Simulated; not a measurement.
Reactions of CH8OSSi2, SMILES `[SiH3]OCS[SiH3]`.

Calculated with an electronic-structure code (gas phase, PBE0-D4/def2-TZVP geometries, no zero-point term in ΔE). CCSD(T)/CBS is the MP2 limit (def2-TZVPP, def2-QZVPP) plus CCSD(T) − MP2 in def2-TZVPP, frozen cores. For Br, Se outer-core shells are correlated without core-valence functions, which leaves a few kJ/mol of doubt a bond. Scalar relativity is left out up to krypton. One conformer a species, not always the lowest.

Task: Order these by ΔE at CCSD(T)/CBS, lowest first. (An estimate is asked.)
A. `[SiH3]OCS[SiH3]` + `OCS` → `OC([SiH3])S` + `[SiH3]OCS`
B. `[SiH3]OCS[SiH3]` + `N=C(N)[SeH]` → `N=C(N)[Se][SiH3]` + `[SiH3]OCS`
C. `[SiH3]OCS[SiH3]` + `C=C(N)Br` → `C=C(Br)N[SiH3]` + `[SiH3]OCS`
D. `[SiH3]OCS[SiH3]` → `C[SiH](S)O[SiH3]`
E. `[SiH3]OCS[SiH3]` → `CO[SiH]([SiH3])S`

Result: D (-65.2 kcal/mol), E (-14.9 kcal/mol), B (-1.8 kcal/mol), C (+1.2 kcal/mol), A (+17.7 kcal/mol).

Largest T1 diagnostic: 0.013, for `N=C(N)[Se][SiH3]`.

Wall-clock times of runs on species here: CCSD(T)/def2-TZVPP single point (10 runs), 12 s to 7.9 min each. They ran on 2 to 4 threads of various Arm Neoverse and Intel Xeon processors (where recorded). Some shared hosts; development build.
